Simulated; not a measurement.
Lr52+, configuration [Kr] 4d10 4f5.

All-electron calculation, non-relativistic Kohn-Sham, TPSS, spin-polarised, spherical densities, point nucleus; open shells are filled with parallel spins first (spin-orbit coupling, left out, can overturn this in heavy ions); meta-GGA in the generalised Kohn-Sham scheme; relativity is left out, which matters for an element this heavy. Program: a radial shooting solver on a logarithmic mesh with Libxc functionals.

Energy parts (eV):
part                       energy
total                  -863843.72
kinetic                 863757.13
electron-nucleus      -1914307.83
Hartree                 198160.52
exchange-correlation    -11453.55

Orbitals (lengths in bohr, moments of r in powers of bohr; <r^-3> diverges for s and p1/2; r(90%) holds 90 % of the orbital's charge):
orbital,occ.,eigenvalue (eV),<r^2>,r(90%),<r^-3>,<r^4>
1s down,1,-129525.1,0.0002873,0.0261,-,2.076e-07
1s up,1,-129525.0,0.0002873,0.0261,-,2.076e-07
2s up,1,-24991.19,0.004372,0.0935,-,0.00003186
2s down,1,-24990.70,0.004372,0.0935,-,0.00003185
2p up,3,-24338.46,0.003202,0.0829,40040,0.00001963
2p down,3,-24338.15,0.003201,0.0829,40040,0.00001962
3s up,1,-8284.025,0.02548,0.217,-,0.0009527
3s down,1,-8271.233,0.02544,0.217,-,0.0009503
3p up,3,-7964.488,0.02310,0.210,9442,0.0008149
3p down,3,-7952.952,0.02306,0.210,9469,0.0008123
3d up,5,-7373.008,0.01727,0.187,1734,0.0005050
3d down,5,-7364.703,0.01723,0.187,1739,0.0005026
4s up,1,-3724.436,0.09977,0.420,-,0.01374
4s down,1,-3713.827,0.1000,0.421,-,0.01382
4p up,3,-3571.847,0.09765,0.419,2959,0.01339
4p down,3,-3560.735,0.09795,0.419,2940,0.01347
4d up,5,-3293.577,0.09102,0.411,522.2,0.01210
4d down,5,-3280.984,0.09140,0.411,518.2,0.01220
4f up,5,-2929.305,0.07400,0.380,149.8,0.008591
4f down,0,-2912.988,0.07444,0.381,149.2,0.008705

The highest occupied level is 4f up at -2929.3 eV. The density falls to 0.001 e/bohr^3 at r = 0.84 bohr. Summed over all electrons, <r^2> = 2.459 bohr^2, which gives a Langevin (diamagnetic) susceptibility term of -1.95 x 10^-6 cm^3/mol. The electron density at the nucleus is 7.913e+05 e/bohr^3. For comparison, the ionisation energy in NIST's Atomic Spectra Database is 2860 eV (theoretical). In exact Kohn-Sham theory the highest level is minus the ionisation energy, but local and semilocal functionals leave it too shallow, through self-interaction and a potential that decays too fast; potentials with the right tail come closer. The spin density at the nucleus is -12.60 e/bohr^3 (1s 0.03, 2s -3.56, 3s -26.26, 4s 17.18).

Cost: the calculation behind this took 0.15 s of wall time on one thread (processor not recorded).
